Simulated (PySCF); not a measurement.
**Static response to an electric field**

Compound: C6H9NO.
Geometry (GFN2-xTB, Å), atoms numbered from 1 in this order:
```
atom  x, y, z in Å
N1    -2.7422   -0.7165   -0.2269
C2    -1.4959   -0.6148   -0.2900
C3    -0.6192    0.4194    0.3618
C4     0.4590   -0.2579    1.2203
C5     1.5514   -0.7911    0.3424
C6     1.6957   -0.4016   -0.9170
O7     0.9314    0.5265   -1.5502
C8     0.0797    1.2721   -0.7099
H9    -3.2067   -0.0040    0.3382
H10   -0.9775   -1.3600   -0.8866
H11   -1.2382    1.0824    0.9778
H12    0.8667    0.4633    1.9365
H13    0.0166   -1.0736    1.7987
H14    2.2148   -1.5309    0.7572
H15    2.4452   -0.8029   -1.5827
H16   -0.6518    1.7446   -1.3716
H17    0.6642    2.0570   -0.2079
```

Level: B3LYP/def2-SVPD (PySCF), static field, nuclei fixed, core orbitals frozen in the response. The polarisability tensor in these axes (au):

```
x   89.57 -2.69 -2.81
y   -2.69 70.91 -2.69
z   -2.81 -2.69 76.06
```

Q: What are the eigenvalues, a third of the trace, and Δα (Δα² = ½Σ(αi − αj)² over the three pairs)?

A: Principal values 69.12, 77.05 and 90.37 au; mean 78.85 au = 11.68 Å³ = 13.00 × 10⁻⁴⁰ C²·m²/J; Δα = 18.60 au (24 % of the mean).

Q: What is the dipole moment, and where does it point?

A: (1.41, 1.60, 1.94) D, 2.88 D in size, pointing from the negative to the positive side. Measured along this direction, the outermost atoms are N1 and H10 at the negative end and H12 at the positive end.

Q: What are the principal values of the traceless quadrupole moment, Θ = ½Σq(3rr − r²1), about the centre of nuclear charge?

A: -12.95, 1.66, 11.29 D·Å. The values depend on the origin, since the dipole doesn't vanish. The electronic extent ⟨r²⟩ about the same centre is 906 bohr², a root-mean-square distance of 2.06 Å for the 60 electrons.

Q: Find the Langevin capture rate constant for H3O+ (19.018 u) meeting this molecule (111.068 u), k = 2.342 × 10⁻⁹ cm³/s × √(α in Å³ / reduced mass in u).

A: The reduced mass is 16.24 u, so k = 1.99 × 10⁻⁹ cm³/s. The formula leaves out the permanent dipole, which adds to the capture rate.

Q: Orientational against electronic polarisability at 500 K (dilute gas, rigid molecules)?

A: In Gaussian units μ²/3kT = 40.11 Å³ against 11.68 Å³, a ratio of 3.43; the Debye molar polarisation (4π/3)N_A(α + μ²/3kT) is 130.7 cm³/mol, leaving out the vibrational part.

Q: What depolarisation ratio follows for Rayleigh scattering of linearly polarised light, taking the static tensor?

A: ρ = 3Δα²/(45ᾱ² + 4Δα²) = 1038.2/(279750 + 1384.2) = 0.00369.

Q: Estimate the molar refractivity from the static electronic polarisability.

A: Lorentz–Lorenz: R = (4π/3)N_A α = 2.5225 cm³/(mol·Å³) × 11.68 Å³ = 29.5 cm³/mol, in the limit of long wavelengths.

Geometry: GFN2-xTB, one conformer, isolated molecule.

The run behind these numbers computed excited states as well. Time: 82 s. Hardware: one thread of an Arm Neoverse N1, on a shared host.
